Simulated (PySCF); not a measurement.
Spinor energies of Am⁵³⁺ (americium, charge +53)

Start: [Kr] 4d6; 4d3/2 filled at m_j = -3/2, -1/2, +1/2, +3/2; 4d5/2 filled at m_j = +3/2, +5/2. Calculated with PySCF 2.14 in an even-tempered Gaussian basis (16 s from 8.3 bohr⁻², ratio 2.8; 14 p from 11 bohr⁻², ratio 2.8; 9 d from 11 bohr⁻², ratio 2.8; 3 f from 43 bohr⁻², ratio 3): generalised Hartree-Fock with the X2C-1e Hamiltonian and a Gaussian nucleus; one run each with spin-orbit coupling (SO) switched off, then screened by Boettger's factors.

```json
{"spinor shell": "1s1/2", "electrons": "2", "ε, spin-free (eV)": "-128575.2", "ε, screened SO (eV)": "-128473.7", "weight of nominal j (screened SO)": "1.000", "rms radius, screened SO (bohr)": "0.0145"}
{"spinor shell": "2s1/2", "electrons": "2", "ε, spin-free (eV)": "-26770.0", "ε, screened SO (eV)": "-26735.2", "weight of nominal j (screened SO)": "1.000", "rms radius, screened SO (bohr)": "0.0589"}
{"spinor shell": "2p1/2", "electrons": "2", "ε, spin-free (eV)": "-22552.0", "ε, screened SO (eV)": "-25888.8", "weight of nominal j (screened SO)": "1.000", "rms radius, screened SO (bohr)": "0.0492"}
{"spinor shell": "2p3/2", "electrons": "4", "ε, spin-free (eV)": "-22552.0", "ε, screened SO (eV)": "-21388.5", "weight of nominal j (screened SO)": "1.000", "rms radius, screened SO (bohr)": "0.0591"}
{"spinor shell": "3s1/2", "electrons": "2", "ε, spin-free (eV)": "-8910.4", "ε, screened SO (eV)": "-8897.2", "weight of nominal j (screened SO)": "1.000", "rms radius, screened SO (bohr)": "0.149"}
{"spinor shell": "3p1/2", "electrons": "2", "ε, spin-free (eV)": "-7721.9", "ε, screened SO (eV)": "-8517.6", "weight of nominal j (screened SO)": "1.000", "rms radius, screened SO (bohr)": "0.141"}
{"spinor shell": "3p3/2", "electrons": "4", "ε, spin-free (eV)": "-7721.9", "ε, screened SO (eV)": "-7431.7", "weight of nominal j (screened SO)": "1.000", "rms radius, screened SO (bohr)": "0.160"}
{"spinor shell": "3d3/2", "electrons": "4", "ε, spin-free (eV)": "-6731.9", "ε, screened SO (eV)": "-6859.5", "weight of nominal j (screened SO)": "1.000", "rms radius, screened SO (bohr)": "0.138"}
{"spinor shell": "3d5/2", "electrons": "6", "ε, spin-free (eV)": "-6731.9", "ε, screened SO (eV)": "-6635.7", "weight of nominal j (screened SO)": "1.000", "rms radius, screened SO (bohr)": "0.143"}
{"spinor shell": "4s1/2", "electrons": "2", "ε, spin-free (eV)": "-4021.7", "ε, screened SO (eV)": "-4016.6", "weight of nominal j (screened SO)": "1.000", "rms radius, screened SO (bohr)": "0.310"}
{"spinor shell": "4p1/2", "electrons": "2", "ε, spin-free (eV)": "-3588.4", "ε, screened SO (eV)": "-3856.4", "weight of nominal j (screened SO)": "1.000", "rms radius, screened SO (bohr)": "0.307"}
{"spinor shell": "4p3/2", "electrons": "4", "ε, spin-free (eV)": "-3588.4", "ε, screened SO (eV)": "-3488.2", "weight of nominal j (screened SO)": "1.000", "rms radius, screened SO (bohr)": "0.339"}
{"spinor shell": "4d3/2", "electrons": "4", "ε, spin-free (eV)": "-3213.7", "ε, screened SO (eV)": "-3249.3", "weight of nominal j (screened SO)": "0.998", "rms radius, screened SO (bohr)": "0.321"}
{"spinor shell": "4d5/2", "electrons": "2", "ε, spin-free (eV)": "-3213.7", "ε, screened SO (eV)": "-3179.1", "weight of nominal j (screened SO)": "0.998", "rms radius, screened SO (bohr)": "0.329"}
```

```
   quantity     spin-free   screened SO
E (hartree)  -28285.21884  -28395.26804
        M_J             4             4
       ⟨J²⟩        20.000        20.002
       ⟨L²⟩         6.000        13.819
       ⟨S²⟩         6.000         2.889
```

Each row is a mean over spinors that exchange with the open shell spreads.

Breit and QED terms are absent; they matter most for the inner s and p1/2 levels.

Densities and radii are taken from the X2C orbitals without a picture-change correction, which distorts them close to the nucleus.

Without spin-orbit coupling the j labels of p, d and f shells carry no meaning; the spin-free column gives the mean over the occupied spinors of each nl shell.

Of two timed runs behind this, the shorter took 7.7 s of wall time and the longer 20 s, on one thread of Arm Neoverse V1. The hosts were shared with other jobs. Work shared with other runs, such as the integrals, isn't counted.
